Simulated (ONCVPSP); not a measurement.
# Scattering properties, ONCV potential for scandium

```json
{
 "Element": "Sc (Z = 21)",
 "Generator": "ONCVPSP 4.0.1",
 "Type": "optimised norm-conserving Vanderbilt (ONCV)",
 "Functional": "PBE",
 "Relativity": "scalar-relativistic",
 "Frozen core": "[Ne]",
 "Valence charge": "11",
 "Reference configuration": "3s2 3p6 (charge +3)",
 "Partial waves": "3s: rc 1.55 bohr, ncon 4, nbas 8, qcut 9 1/bohr, 2 projectors, debl 0.5 Ha; 3p: rc 1.40 bohr, ncon 3, nbas 6, qcut 12.1 1/bohr, 2 projectors, debl 1.1 Ha; d scattering state at 0.24 Ha: rc 1.30 bohr, ncon 4, nbas 8, qcut 7.1 1/bohr, 2 projectors, debl 1.3 Ha",
 "Local potential": "polynomial inside 1.25 bohr (lpopt 5, dvloc0 -1 Ha)",
 "Core correction": "none"
}
```

In the s channel the program set the typed energies aside and used -3.176, 0.250 Ha. In the p channel the program set the typed energies aside and used -2.374, 0.250 Ha. In the d channel the program set the typed energies aside and used 0.050, 1.350 Ha.

The phase is arctan(r·R′/R) of the radial function R(r), unwrapped; energies in Ha, scanned from -5 to 5 Ha. A pole is an energy at which the radial function vanishes at the test radius. The pseudo phase is shifted by a multiple of π to meet the all-electron one at the reference energy, and phase errors are pseudo minus all-electron; the curves can meet again beyond the range given. Levels narrower than the energy grid can be missing from the lists of poles.

| channel | radius (bohr) | reference energy (Ha) | poles, all-electron | poles, pseudo | unbroken range about the reference energy with phases within 0.05 rad | phase error 1 Ha above the reference energy (rad) |
| --- | --- | --- | --- | --- | --- | --- |
| s | 1.57 | -3.18 | -2.44 | -2.44 | the whole range | -0.000 |
| p | 1.42 | -2.37 | -0.93 | -0.93 | the whole range | -0.000 |
| d | 1.32 | 0.05 | 0.63 | 0.63 | the whole range | -0.000 |

Phases in the p channel:

| E (Ha) | all-electron | pseudo |
| --- | --- | --- |
| -4.96 | 1.034 | 1.034 |
| -4.48 | 0.899 | 0.899 |
| -4.00 | 0.651 | 0.651 |
| -3.52 | 0.146 | 0.145 |
| -3.04 | -0.584 | -0.584 |
| -2.56 | -1.070 | -1.070 |
| -2.08 | -1.313 | -1.313 |
| -1.60 | -1.450 | -1.450 |
| -1.12 | -1.542 | -1.542 |
| -0.64 | -1.612 | -1.612 |
| -0.16 | -1.673 | -1.673 |
| 0.32 | -1.732 | -1.732 |
| 0.80 | -1.798 | -1.798 |
| 1.28 | -1.878 | -1.878 |
| 1.76 | -1.988 | -1.988 |
| 2.24 | -2.160 | -2.161 |
| 2.72 | -2.466 | -2.469 |
| 3.20 | -3.008 | -3.016 |
| 3.68 | -3.632 | -3.642 |
| 4.16 | -4.029 | -4.036 |
| 4.64 | -4.242 | -4.248 |

Timing: the ONCVPSP run behind this took 3.1 s on one thread (processor not recorded).
